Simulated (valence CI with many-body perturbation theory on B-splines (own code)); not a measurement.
The numbers below are computed, except where a source is named.
## Run record, Ts84+

Method: configuration interaction combined with many-body perturbation theory (CI+MBPT): five valence electrons over a frozen Dirac-Fock core [Ar] 3d10, radial functions for each j: 6 s, 6 p, 5 d, 3 f, 1 g, with the one-electron correlation potential Σ1 (screened to all orders), the two-electron term Σ2, the three-electron term Σ3, Breit, model QED; selected single and double excitations, second order for the rest, scaled by the run's own slope (own B-spline code, finite nucleus).

Command, and the settings that its task file holds:

```sh
python run_cv.py task.json out
```

```
atom Ts  Z=117  mass_number=294  rms_radius_fm=6.1289
core [Ar] 3d10
valence 4s2 4p3
avg = 1
basis = S
breit = 1
cap = 10000
capref = 1200
cscale = 1
de = 0.0
dress = 0
eps = 2e-08
extrap = 1
h = 0.27
hh = 1
l2 = 3
lcore = 2
maxit = 60
n2 = 5
natural = 1
nlev = 20
nno = [3, 3, 3, 2, 1]
nroot = 26
nsp = [3, 3, 2, 1, 0]
pt2 = 1
qed = 1
rpa = 1
s1 = 1
s2 = 1
s3 = 1
screen = 1
tol = 2e-05
whole = 1
```

It took 26 s on 1 thread of Arm Neoverse V1, with other jobs on the host.

Log. The first blocks belong to the next ion, which gives the ionisation energy. Fields: 2J, parity (1 odd), roots, reference size, generating configurations, candidates as configurations/state functions, variational space P, stored matrix elements, Davidson steps; e2 is the range of second-order energies in hartree. The first line gives the box (bohr), its intervals, the orbitals and the steps of their self-consistent field. Window is the range of levels sought, series limit the energy at which the first omitted orbital would enter, core excitation an estimate of the first excitation out of the core, left out the lowest levels not solved, and shifts from estimates the range by which levels moved from their first estimate, all in cm⁻¹.

```
rmax 1.3 intervals 53 orbitals 36 references ['4s2 4p3', '4s2 4p2 4d', '4s 4p4', '4s2 4p2 4f', '4s2 4p 4d2'] scf 3 t 1.1
2J=0 par=0 roots 2 ref 24 generators 5 cand 2463/3812 P 719/1000 nnz 0 it 0
2J=0 par=0 roots 2 ref 24 generators 7 cand 2461/4106 P 1149/1693 nnz 0 it 5
   second order: generators 10 cand 2964/5353 e2 -0.00001 -0.00000
reference levels 428, estimated 90, window 14282023 1/cm; series limit 26399696, core excitation 34519848
2J=3 par=1 roots 5 ref 46 generators 6 cand 5148/41772 P 935/3556 nnz 1.3e+06 it 6
2J=3 par=1 roots 5 ref 46 generators 15 cand 9641/100620 P 2072/9992 nnz 9e+06 it 7
   second order: generators 24 cand 10255/112484 e2 -0.00086 -0.00022
2J=3 par=0 roots 7 ref 61 generators 7 cand 6106/53998 P 881/3579 nnz 1.4e+06 it 5
2J=3 par=0 roots 7 ref 61 generators 19 cand 11108/117487 P 2019/9994 nnz 8.4e+06 it 8
   second order: generators 34 cand 12435/145418 e2 -0.00191 -0.00049
2J=5 par=0 roots 7 ref 63 generators 7 cand 6186/62208 P 832/3584 nnz 1.4e+06 it 5
2J=5 par=0 roots 7 ref 63 generators 19 cand 11313/144094 P 1913/9998 nnz 8.5e+06 it 9
   second order: generators 33 cand 12638/184851 e2 -0.00224 -0.00113
2J=5 par=1 roots 5 ref 44 generators 6 cand 5985/53345 P 830/3556 nnz 1.4e+06 it 5
2J=5 par=1 roots 5 ref 44 generators 15 cand 9795/121720 P 1919/9997 nnz 8.6e+06 it 5
   second order: generators 26 cand 12192/159225 e2 -0.00126 -0.00088
2J=7 par=1 roots 3 ref 33 generators 7 cand 6682/73062 P 827/3546 nnz 1.4e+06 it 4
2J=7 par=1 roots 3 ref 33 generators 10 cand 7946/95522 P 1766/9999 nnz 9.4e+06 it 6
   second order: generators 21 cand 12284/178686 e2 -0.00188 -0.00043
2J=1 par=1 roots 4 ref 29 generators 5 cand 4422/21126 P 1209/3540 nnz 1.1e+06 it 5
2J=1 par=1 roots 4 ref 29 generators 13 cand 8298/53968 P 2765/9998 nnz 8.1e+06 it 5
   second order: generators 23 cand 10074/70843 e2 -0.00009 -0.00006
2J=1 par=0 roots 5 ref 40 generators 7 cand 6000/32454 P 1223/3555 nnz 1.2e+06 it 5
2J=1 par=0 roots 5 ref 40 generators 15 cand 9377/60300 P 2747/10000 nnz 7.6e+06 it 5
   second order: generators 30 cand 11016/75842 e2 -0.00053 -0.00018
2J=7 par=0 roots 4 ref 46 generators 7 cand 7214/83816 P 781/3532 nnz 1.5e+06 it 5
2J=7 par=0 roots 4 ref 46 generators 14 cand 10461/143303 P 1698/10000 nnz 9.2e+06 it 6
   second order: generators 27 cand 12781/209438 e2 -0.00369 -0.00130
2J=9 par=0 roots 2 ref 29 generators 6 cand 6377/68755 P 875/3538 nnz 1.4e+06 it 5
2J=9 par=0 roots 2 ref 29 generators 9 cand 7892/98092 P 1886/10000 nnz 8.9e+06 it 5
   second order: generators 20 cand 10184/140804 e2 -0.00159 -0.00067
left out: unestimated 17129106, estimated 15953693, shifts from estimates -102 to 37
operators 1.9
```

The Davidson iterations converged. The settings are bad on purpose, so the numbers may not be properties of the ion.

No measured spectrum was set against this ion. As an estimate, large intervals hold to a few tenths of a per cent, small ones and those within an open d or f shell to about a per cent. Among the levels kept, up to 490 cm⁻¹ of a level comes from second order outside the variational space, and about a tenth of that is noise between levels of different J, which matters for small intervals. The start configuration was taken from a lighter ion of the sequence.

```yaml
Valence_energy: -1603.205 hartree
Ionisation_energy: 7410.2 eV
Reference_configurations_for_the_orbitals: 4s2 4p3, 4s2 4p2 4d, 4s 4p4, 4s2 4p2 4f, 4s2 4p 4d2
Radial_orbitals: 36
Box_radius: 1.348 bohr
Largest_variational_space: 10000
Lowest_levels: (4s^2 4p1/2^2 4p3/2) J=3/2 0.0, (4s^2 4p1/2^2 4d3/2) J=3/2 319.7, (4s^2 4p1/2^2 4d5/2) J=5/2 545.8, (4s^2 4p1/2^2 4f5/2) J=5/2 883.5, (4s^2 4p1/2^2 4f7/2) J=7/2 956.8, (4s^2 4p1/2 4p3/2^2) J=3/2 1230.4, (4s^2 4p1/2 4p3/2^2) J=5/2 1239.3, (4s^2 4p1/2 4p3/2^2) J=1/2 1252.8, (4s 4p1/2^2 4p3/2^2) J=5/2 1454.7, (4s 4p1/2^2 4p3/2^2) J=1/2 1484.0, (4s 4p1/2^2 4p3/2^2) J=3/2 1485.6, (4s^2 4p1/2 4p3/2 4d3/2) J=5/2 [a] 1547.0, (4s^2 4p1/2 4p3/2 4d3/2) J=3/2 [a] 1549.3, (4s^2 4p1/2 4p3/2 4d3/2) J=1/2 [a] 1549.4 eV
```

Levels are named by their leading jj configuration (3d3/2^4 stands for four electrons in 3d with j = 3/2), which in mixed levels can hold well under half, so a name can repeat and another be missing. Letters in brackets count levels of one name in rising energy.
